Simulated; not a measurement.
Results of a calculation; reference values are marked as such.
Species: U XLV. Configuration: [Kr] 4d10 4f2. Code: a radial shooting solver on a logarithmic mesh with Libxc functionals. Model: scalar-relativistic Kohn-Sham, PBEsol, spin-polarised, spherical densities, finite nucleus; open shells are filled with parallel spins first (spin-orbit coupling, left out, can overturn this in heavy ions); Fermi nuclear charge, rms radius 5.8571 fm.

Normalised radial functions P(r) = r R(r), r in bohr:

r           4p up
0.001611   0.0255
0.001816   0.0308
0.002048   0.0372
0.002309   0.0450
0.002603   0.0543
0.002935   0.0656
0.003309   0.0790
0.003731   0.0950
0.004207   0.1141
0.004743   0.1367
0.005348   0.1634
0.006029   0.1947
0.006798   0.2311
0.007665   0.2733
0.008642   0.3215
0.009744   0.3760
0.01099    0.4368
0.01239    0.5033
0.01397    0.5745
0.01575    0.6486
0.01775    0.7226
0.02002    0.7926
0.02257    0.8531
0.02525    0.8949
0.02846    0.9164
0.03209    0.9046
0.03618    0.8502
0.0408     0.7443
0.046      0.5806
0.05186    0.3574
0.05848    0.0797
0.06593   -0.2385
0.07434   -0.5724
0.08382   -0.8866
0.0945    -1.1370
0.1066    -1.2762
0.1201    -1.2611
0.1355    -1.0636
0.1527    -0.6812
0.1722    -0.1438
0.1942     0.4843
0.2189     1.1128
0.2468     1.6421
0.2783     1.9866
0.3138     2.0978
0.3538     1.9776
0.3989     1.6775
0.4497     1.2808
0.5071     0.8766
0.5717     0.5338
0.6446     0.2864
0.7268     0.1336
0.8195     0.0534
0.9239     0.0179
1.042      0.0049

4p up: eigenvalue -2769.2 eV, 2 radial nodes at r = 0.0603, 0.177 bohr, <r> = 0.321 bohr, 90 % of the charge inside 0.459 bohr.

Run time: the run behind this needed 0.2 s of wall time on one thread (processor not recorded).
